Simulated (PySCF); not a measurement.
Coordinates in bohr (charge -1 multiplicity 1):
```
At    0.0000    0.0000   -0.4739
S     4.3530    0.0000    1.0386
S    -2.1765    3.7698    1.0386
S    -2.1765   -3.7698    1.0386
```

Computed with PBE0 in PySCF with At def2-SVPD with ECP60, S def2-SVPD; scalar-relativistic core potentials, no spin–orbit coupling; density-fitted integrals.

This geometry of [AtS3]- is a stationary point at this level.

(1) What is the point group?

(2) Is it a minimum?

(3) List the harmonic modes with their infrared intensities.

(4) Give the ideal-gas entropy at 298.15 K and 1 bar by parts.

Answers

(1) C3v.

(2) Yes: all harmonic wavenumbers are real.

(3) 
```tsv
symmetry	ω (cm⁻¹)	IR (km/mol, summed over degenerate members)	type
e	112	4.2	bend
a1	127	10.4	bend
e	345	192	stretch
a1	354	1.7	stretch
```

(4) translation 180.2, rotation 112.6, vibration 54.3, spin 0.0; total 347.2 J/(mol K).

Only a few start shapes were tried, so a lower isomer may exist. The lowest empty level of this anion is unbound, so it and the gap depend on the basis. Spin–orbit coupling, left out here, can matter for elements this heavy.

Time and hardware: the PySCF run behind this (4 atoms in its input) took 38 s on 2 threads of Arm Neoverse V2. The host was shared, so the time is rough.
